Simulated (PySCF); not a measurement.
Record of a relaxation.

Species: C5H8BF.
Numbering: `[BH2:1][C@@H:2]1[C@H:3]2[CH2:4][C@H:5]([F:6])[C@@H:7]12` (hydrogens: H8, H9 on B1; H10 on C2; H11 on C3; H12, H13 on C4; H14 on C5; H15 on C7)

Computed by this run: PBE0-D3(BJ)/def2-SVP geometry optimisation, gas phase in PySCF; density fitting, grid level 1; the optimiser is geomeTRIC in internal coordinates, started from a GFN2-xTB structure. The frame can shift and turn from step to step; on so coarse a grid that alone can change the energy by a few meV, and forces under 0.02 eV/Å are noise.

Step 0: E = -8690.3293 eV, largest atomic force 1.277 eV/Å
```
atom  x, y, z in Å  |  force x, y, z in eV/Å
B1      2.398   -0.263    0.178   -1.235   0.220   0.241
C2      0.916    0.007    0.506    0.143  -0.039  -0.136
C3     -0.142   -0.853   -0.171   -0.171   0.279   0.168
C4     -1.504   -0.535    0.434    0.397   0.257   0.059
C5     -1.313    0.936    0.013   -0.289  -0.035  -0.293
F6     -2.240    1.342   -0.916    0.171  -0.156  -0.050
C7      0.032    0.564   -0.600   -0.251  -0.092   0.294
H8      2.699   -0.620   -0.894    0.263  -0.337  -0.995
H9      3.218   -0.117    0.997    0.755   0.127   0.702
H10     0.660    0.341    1.507   -0.014   0.113   0.425
H11     0.108   -1.768   -0.681    0.219  -0.452  -0.330
H12    -2.331   -0.988   -0.107   -0.299  -0.046  -0.257
H13    -1.617   -0.723    1.501   -0.081  -0.162   0.413
H14    -1.311    1.700    0.798    0.134   0.127   0.283
H15     0.424    0.987   -1.508    0.259   0.195  -0.525
```

Step 1: E = -8690.4087 eV, largest atomic force 0.120 eV/Å
```
atom  x, y, z in Å  |  force x, y, z in eV/Å
B1      2.301   -0.280    0.173    0.115  -0.022   0.027
C2      0.835   -0.021    0.530   -0.068   0.029   0.031
C3     -0.198   -0.905   -0.162    0.035  -0.088  -0.058
C4     -1.571   -0.604    0.430   -0.089  -0.065   0.031
C5     -1.403    0.866   -0.007    0.073   0.006   0.016
F6     -2.304    1.219   -0.973   -0.051   0.027  -0.013
C7     -0.042    0.514   -0.595    0.037   0.044  -0.064
H8      2.596   -0.653   -0.943   -0.049   0.012   0.025
H9      3.181   -0.128    0.991   -0.018   0.002  -0.042
H10     0.582    0.311    1.545    0.027  -0.007  -0.013
H11     0.093   -1.821   -0.683   -0.007   0.050   0.031
H12    -2.395   -1.051   -0.147    0.053   0.034   0.016
H13    -1.710   -0.818    1.501   -0.007   0.004  -0.016
H14    -1.414    1.642    0.778   -0.024  -0.002  -0.022
H15     0.370    0.936   -1.516   -0.026  -0.023   0.051
```

Step 2: E = -8690.4100 eV, largest atomic force 0.067 eV/Å
```
atom  x, y, z in Å  |  force x, y, z in eV/Å
B1      2.302   -0.280    0.173   -0.018  -0.005  -0.030
C2      0.837   -0.017    0.539   -0.038   0.024   0.049
C3     -0.193   -0.904   -0.155    0.002  -0.019  -0.013
C4     -1.571   -0.607    0.428    0.001   0.004   0.026
C5     -1.404    0.865   -0.008    0.030  -0.018   0.024
F6     -2.303    1.217   -0.978   -0.012   0.006  -0.010
C7     -0.039    0.517   -0.588    0.012   0.008  -0.015
H8      2.557   -0.655   -0.951    0.036  -0.006   0.004
H9      3.199   -0.130    0.970   -0.014   0.001  -0.017
H10     0.587    0.316    1.554    0.002  -0.002   0.001
H11     0.104   -1.818   -0.675    0.002   0.001   0.001
H12    -2.388   -1.054   -0.155    0.009   0.005  -0.013
H13    -1.719   -0.821    1.498   -0.004   0.000  -0.002
H14    -1.424    1.641    0.776   -0.003   0.000  -0.001
H15     0.375    0.938   -1.507   -0.006   0.000  -0.003
```

Step 3: E = -8690.4103 eV, largest atomic force 0.037 eV/Å
```
atom  x, y, z in Å  |  force x, y, z in eV/Å
B1      2.300   -0.279    0.168   -0.010   0.012   0.018
C2      0.836   -0.016    0.540    0.014  -0.013  -0.031
C3     -0.192   -0.904   -0.155   -0.016   0.017   0.014
C4     -1.571   -0.608    0.429    0.012   0.011   0.009
C5     -1.404    0.864   -0.006    0.000  -0.014  -0.001
F6     -2.305    1.217   -0.974   -0.007   0.002  -0.004
C7     -0.039    0.517   -0.588   -0.008  -0.005   0.018
H8      2.562   -0.657   -0.953   -0.002  -0.004  -0.003
H9      3.196   -0.126    0.964    0.010   0.003   0.002
H10     0.587    0.318    1.556    0.007  -0.003  -0.001
H11     0.105   -1.817   -0.674    0.004  -0.010   0.000
H12    -2.387   -1.054   -0.156   -0.006   0.000  -0.014
H13    -1.719   -0.824    1.499   -0.002  -0.004   0.000
H14    -1.424    1.640    0.779    0.005   0.001   0.003
H15     0.373    0.938   -1.507   -0.001   0.008  -0.009
```

Step 4: E = -8690.4104 eV, largest atomic force under 0.02 eV/Å
```
atom  x, y, z in Å  |  force x, y, z in eV/Å
B1      2.302   -0.278    0.166   -0.002   0.003   0.005
C2      0.837   -0.016    0.537   -0.011  -0.006  -0.009
C3     -0.193   -0.904   -0.155   -0.002   0.001  -0.003
C4     -1.571   -0.609    0.430    0.012   0.006   0.012
C5     -1.405    0.863   -0.004   -0.004  -0.002   0.001
F6     -2.307    1.216   -0.971    0.000   0.001   0.001
C7     -0.041    0.516   -0.588    0.005  -0.001  -0.001
H8      2.567   -0.657   -0.954   -0.006  -0.002  -0.002
H9      3.197   -0.121    0.962    0.005   0.004   0.001
H10     0.591    0.317    1.553    0.003   0.000   0.003
H11     0.104   -1.818   -0.674    0.003  -0.003   0.001
H12    -2.387   -1.054   -0.156    0.002   0.001  -0.006
H13    -1.720   -0.825    1.500   -0.004  -0.004   0.000
H14    -1.423    1.639    0.781    0.003  -0.001   0.002
H15     0.369    0.938   -1.508   -0.004   0.001  -0.004
```

Task: Summarise the path.

Result: The energy falls by 7.83 kJ/mol from step 0 to step 4; nine tenths of that is first reached at step 1. It falls at every step. The largest force goes from 1.277 to under 0.02 eV/Å. Among the bonds B1–H8 changes most, from 1.169 to 1.212 Å; the atoms move by 0.045 Å rms after alignment.

What follows is the cost of the whole optimisation. On Arm Neoverse V1, one thread, no GPU, shared host, this took 28 s wall and 0.65 GiB of memory at its peak.
